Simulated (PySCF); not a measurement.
Geometry (Å), atoms numbered from 1 in this order:
```xyz
17

N     3.5515    0.5658    0.4577
C     2.5805    0.3451   -0.3116
Si    1.2925   -1.0589   -0.2388
C    -0.3727   -0.2777    0.2015
C    -0.5019    1.0612    0.5636
C    -1.7560    1.5616    0.8766
N    -2.8569    0.8306    0.8572
C    -2.7445   -0.4427    0.5182
C    -1.5396   -1.0382    0.1838
H     3.6592   -0.1040    1.2204
H     2.4846    1.0691   -1.1222
H     1.6786   -2.0194    0.8017
H     1.2149   -1.6935   -1.5570
H     0.3644    1.7058    0.6018
H    -1.8887    2.5984    1.1584
H    -3.6681   -1.0077    0.5141
H    -1.5047   -2.0834   -0.0859
```

- NMR shieldings at PBE0/pcSseg-1/GIAO
- structure optimised with GFN2-xTB
- run in PySCF 2.14
- one computed conformer, in vacuum, averaged over atoms made equivalent by symmetry, fast rotation or ring inversion, non-relativistic

Q: List the cross peaks expected in HSQC, COSY and HMBC spectra.

A: 

HSQC (one-bond C–H):
```csv
δH,δC
9.68 (H11),190.3 (C2)
9.02 (H15/H16),155.3 (C6/C8)
7.49 (H14/H17),134.8 (C5/C9)
```

COSY cross peaks (H two or three bonds apart, from the bond graph; peaks can be absent where the dihedral angle is near 90°):
```csv
δH,δH
9.68 (H11),4.79 (H12/H13)
9.02 (H15/H16),7.49 (H14/H17)
```

HMBC (two and three bonds, from the bond graph):
```csv
δH,δC
9.68 (H11),144.5 (C4)
9.02 (H15/H16),"155.3 (C6/C8), 144.5 (C4), 134.8 (C5/C9)"
7.49 (H14/H17),"155.3 (C6/C8), 144.5 (C4), 134.8 (C5/C9)"
4.79 (H12/H13),"190.3 (C2), 144.5 (C4), 134.8 (C5/C9)"
```

References, each an isolated molecule treated in the same way: $^{1}$H and $^{13}$C against TMS.

OH and NH positions are those of a molecule without intermolecular hydrogen bonds; in solution they move with solvent, concentration and temperature, and exchange usually removes their couplings. Shifts are as computed. Against solution values, carbons near 30 ppm lie about +3 ppm off and those near 130 ppm about +5 ppm. Of 1309 compounds with measured shifts, 239 miss one by over three times the rms of a fit or turn the order of signals round; such compounds aren't used in these exercises.

The PBE0/pcSseg-1 NMR shielding run behind this (17 atoms in its input) took 35 s on one thread of Arm Neoverse V1, with a peak memory of 0.88 GiB. The host was shared with other jobs.
